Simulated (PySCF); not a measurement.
States of one metal complex from SC-NEVPT2 in the d shell, PySCF, above the ground state:

```tsv
2S+1	degeneracy	energy / cm⁻¹	f (electric dipole)
6	1	0	–
4	1	20776	–
4	2	21609	–
4	1	21622	–
4	2	23305	–
4	2	23690	–
4	1	25056	–
4	2	25516	–
4	1	27180	–
4	1	28014	–
4	2	28296	–
4	2	31673	–
```

Which of these complexes, all computed at model or optimised geometries, gave the data?
A. [Mn(NH3)4]2+ (d5, tetrahedral)
B. MnI2 (d5, linear)
C. [Mn(CN)3]- (d5, trigonal planar)
D. [FeF5]2- (d5, trigonal bipyramidal)

C. [Mn(CN)3]- (d5, trigonal planar) has 6A1', then 4A2'' at 20776, 4E'' at 21609 cm⁻¹ (NEVPT2). The others: [Mn(NH3)4]2+ (d5, tetrahedral) has 6A1, then 4T1 at 23909, 4T2 at 26227 cm⁻¹ (NEVPT2); [FeF5]2- (d5, trigonal bipyramidal) has 6A1', then 4E'' at 18618, 4E' at 27931 cm⁻¹ (NEVPT2); MnI2 (d5, linear) has 6Σg+, then 4Δg at 27067, 4Σg+ at 27142 cm⁻¹ (NEVPT2).

On [Mn(CN)3]-: The geometry is a model, and the complex may not exist in this form.

Cost: 4 timed runs behind this (inputs of 3 to 17 atoms) took 9.3 to 34 s of wall time each, on one thread of various Intel Xeon processors. The hosts were shared with other jobs.
